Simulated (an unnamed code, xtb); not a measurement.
Two conformers of C2H5AlBBr

Structure I: `CB=[CH][AlH][Br]`, a singlet. Structure II: `CB=[CH][AlH][Br]`, a singlet. Both are isolated molecules in the gas phase, relaxed with B3LYP-D3(BJ)/def2-SVP.

I (Å):

```yaml
atoms:
  - { symbol: C, position_ang: [0.1278, -1.2813, -1.0510] }
  - { symbol: C, position_ang: [-1.7112, -1.7898, 1.1384] }
  - { symbol: Al, position_ang: [-0.6876, -2.7115, 2.4571] }
  - { symbol: B, position_ang: [-0.9095, -1.5046, 0.0505] }
  - { symbol: Br, position_ang: [-1.6812, -3.3455, 4.4046] }
  - { symbol: H, position_ang: [1.0836, -1.7236, -0.7145] }
  - { symbol: H, position_ang: [0.3076, -0.2118, -1.2452] }
  - { symbol: H, position_ang: [-0.1522, -1.7762, -1.9948] }
  - { symbol: H, position_ang: [-2.7626, -1.5843, 1.3467] }
  - { symbol: H, position_ang: [0.8385, -3.0639, 2.2662] }
```

II (Å):

| atom | x (Å) | y (Å) | z (Å) |
| --- | --- | --- | --- |
| C | 0.5648 | -1.1014 | 0.6174 |
| C | 0.0368 | 0.5737 | -1.6980 |
| Al | -0.5937 | -0.5555 | 2.0246 |
| B | 0.3742 | -0.3475 | -0.5276 |
| Br | -2.0518 | 1.1694 | 1.6326 |
| H | -0.6365 | -1.1997 | 3.4612 |
| H | -0.7661 | 1.2516 | -1.3553 |
| H | 0.8940 | 1.1945 | -2.0047 |
| H | 1.2553 | -1.9248 | 0.8142 |
| H | -0.3402 | 0.0202 | -2.5729 |

Task: Which of the two would you expect CCSD(T)/def2-SVP + ΔMP2/def2-TZVPP electronic energies to favour?

Result: Too close to call at this level: CCSD(T)/def2-SVP + ΔMP2/def2-TZVPP gives E(II) − E(I) = −3.26 kJ/mol.

Level by level:

| level | geometry | E(II) − E(I) (kJ/mol) | departure from the last row (kJ/mol) | job, with rough time for the two |
| --- | --- | --- | --- | --- |
| B3LYP-D3(BJ)/def2-SVP | B3LYP-D3(BJ)/def2-SVP | −4.80 | −1.55 | optimisation, 62 s |
| HF/def2-SVP | B3LYP-D3(BJ)/def2-SVP | −2.43 | +0.83 | part of the CCSD(T) run |
| MP2/def2-SVP | B3LYP-D3(BJ)/def2-SVP | −2.84 | +0.42 | part of the CCSD(T) run |
| CCSD(T)/def2-SVP | B3LYP-D3(BJ)/def2-SVP | −2.59 | +0.67 | single point |
| CCSD(T)/def2-SVP + ΔMP2/def2-TZVPP | B3LYP-D3(BJ)/def2-SVP | −3.26 |  | single point, 49 s |

The largest departure from CCSD(T)/def2-SVP + ΔMP2/def2-TZVPP is that of B3LYP-D3(BJ)/def2-SVP, 1.55 kJ/mol. Levels run at GFN2-xTB geometries aren't shown. The last row adds to CCSD(T) the change of the MP2 difference between the two basis sets, here −0.67 kJ/mol.

With harmonic frequencies from B3LYP-D3(BJ)/def2-SVP (ideal gas, rigid rotor, one conformer each, 400 K, 1 atm): on the last row, ΔE + ΔZPE = −3.26 kJ/mol. A mode under 50 cm⁻¹ makes harmonic enthalpies and free energies unreliable, so none is given.

The correlated steps freeze 17 core orbitals; the filled d shell of Br is correlated, in a basis made for valence electrons. Run with the unnamed code; the last row on 2 threads of Arm Neoverse V1 on a shared host.
